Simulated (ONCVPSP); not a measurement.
# Configuration tests for silver (ONCV)

* Element: Ag (Z = 47)
* Generator: ONCVPSP 4.0.1
* Type: optimised norm-conserving Vanderbilt (ONCV)
* Functional: LDA (Perdew-Wang 92)
* Relativity: scalar-relativistic
* Frozen core: [Ar] 3d10
* Valence charge: 19
* Reference configuration: 4s2 4p6 4d10 5s0.75 5p0.25
* Partial waves: 4s+5s: rc 1.80 bohr, ncon 4, nbas 8, qcut 8.5 1/bohr, 2 projectors; 4p+5p: rc 1.75 bohr, ncon 5, nbas 8, qcut 6.4 1/bohr, 3 projectors, debl 2.9 Ha; 4d: rc 1.40 bohr, ncon 5, nbas 10, qcut 11 1/bohr, 2 projectors, debl 2.7 Ha
* Local potential: polynomial inside 1.25 bohr (lpopt 5, dvloc0 4 Ha)
* Core correction: Teter function, fcfact 3, rcfact 1.45

Energies are relative to the spin-unpolarised reference configuration 4s2 4p6 4d10 5s0.75 5p0.25; without spin polarisation the order of configurations can differ from experiment. Not all tests gave a result: 1 of 4 tests not solved or not reliable.

```
valence configuration  charge  ΔE all-electron (eV)  error AE − PS (meV)
 4s2 4p6 4d10 5s1 5p0       0                -0.972                 +0.2
 4s2 4p6 4d10 5s0 5p0      +1                 7.123                 -1.7
 4s2 4p5 4d10 5s1 5p0      +1                64.380                  -68
```

Time and hardware: the ONCVPSP run behind this took 3.8 s of wall time on one thread (processor not recorded).
